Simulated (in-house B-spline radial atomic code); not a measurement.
Inner levels of bohrium as electrons are removed. A shift is the extra binding of the orbital against the neutral atom ([Rn] 5f14 6d5 7s2). The density at the nucleus is averaged over the nuclear charge. Computed with a B-spline radial code for spherical atoms: Dirac-Hartree-Fock, average of the configuration, finite nuclei.

For ions that NIST doesn't list, the configuration is carried over from the isoelectronic series.

```
  ion           configuration  shift of 4d5/2 (eV)  shift of 4p1/2 (eV)  shift of 3d5/2 (eV)  radius of 4d5/2 (bohr)  radius of 4p1/2 (bohr)  radius of 3d5/2 (bohr)  Σ<r²> (bohr²)  change of density at nucleus (bohr⁻³)
Bh34+           [Xe] 4f14 5d5              1017.59              1028.15              1058.77                 0.28506                  0.2434                 0.11696         7.2011                                -2973.5
Bh35+           [Xe] 4f14 5d4              1065.26              1076.83              1110.45                 0.28476                 0.24328                 0.11694         6.7872                                -1665.1
Bh36+           [Xe] 4f14 5d3              1113.46              1126.06              1162.79                 0.28444                 0.24316                 0.11692         6.3831                                 -324.3
Bh37+           [Xe] 4f14 5d2              1162.16              1175.83              1215.78                 0.28412                 0.24304                  0.1169         5.9884                                 1048.7
Bh38+           [Xe] 4f14 5d1              1211.37              1226.14              1269.43                 0.28379                 0.24291                 0.11687         5.6029                                 2454.1
Bh39+               [Xe] 4f14              1261.09                 1277              1323.73                 0.28345                 0.24277                 0.11685         5.2262                                 3891.6
Bh40+  [Kr] 4d10 4f14 5s2 5p5              1314.23              1330.75              1381.62                 0.28302                 0.24283                 0.11682          4.903                                 3563.4
Bh41+  [Kr] 4d10 4f14 5s2 5p4              1367.79              1384.96              1440.08                 0.28258                 0.24269                 0.11679         4.5859                                 3215.6
Bh42+  [Kr] 4d10 4f14 5s2 5p3              1421.79              1439.62              1499.09                 0.28214                 0.24255                 0.11676         4.2745                                 2848.2
Bh43+  [Kr] 4d10 4f14 5s2 5p2              1476.21              1494.71              1558.65                  0.2817                 0.24241                 0.11673         3.9688                                 2460.3
Bh44+  [Kr] 4d10 4f14 5s2 5p1              1531.06              1550.25              1618.76                 0.28124                 0.24226                  0.1167         3.6686                                   2051
Bh45+      [Kr] 4d10 4f14 5s2              1586.32              1606.22              1679.41                 0.28079                 0.24211                 0.11667         3.3737                                 1620.3
Bh46+      [Kr] 4d10 4f14 5s1              1645.18              1666.31              1744.27                 0.28021                 0.24189                 0.11664         3.1253                               -33419.6
Bh47+          [Kr] 4d10 4f14              1704.45              1726.82              1809.68                 0.27963                 0.24167                  0.1166         2.8808                               -69257.5
Bh48+          [Kr] 4d10 4f13              1784.18              1812.23              1908.09                 0.27814                 0.24093                 0.11653          2.773                               -67380.4
Bh49+          [Kr] 4d10 4f12              1864.77              1898.53              2007.85                 0.27666                 0.24018                 0.11645         2.6684                               -65445.4
Bh50+          [Kr] 4d10 4f11               1946.2              1985.72              2108.96                 0.27519                 0.23943                 0.11637         2.5668                               -63452.9
Bh51+          [Kr] 4d10 4f10              2028.49              2073.79               2211.4                 0.27373                 0.23867                 0.11628          2.468                               -61402.5
Bh52+           [Kr] 4d10 4f9              2111.62              2162.74              2315.17                 0.27227                 0.23791                  0.1162         2.3719                               -59294.4
Bh53+           [Kr] 4d10 4f8              2195.59              2252.56              2420.26                 0.27082                 0.23714                 0.11611         2.2785                               -57128.6
Bh54+           [Kr] 4d10 4f7              2280.39              2343.23              2526.68                 0.26939                 0.23637                 0.11601         2.1877                               -54904.5
Bh55+           [Kr] 4d10 4f6              2366.04              2434.77               2634.4                 0.26796                 0.23559                 0.11592         2.0992                               -52622.6
Bh56+           [Kr] 4d10 4f5              2452.51              2527.15              2743.42                 0.26655                 0.23481                 0.11581         2.0132                               -50282.6
Bh57+           [Kr] 4d10 4f4              2539.82              2620.38              2853.75                 0.26514                 0.23403                 0.11571         1.9293                               -47884.5
```

Timing: 25 timed runs behind this took 0.62 to 2.6 s of wall time each (median 1 s), on one thread (processor not recorded).
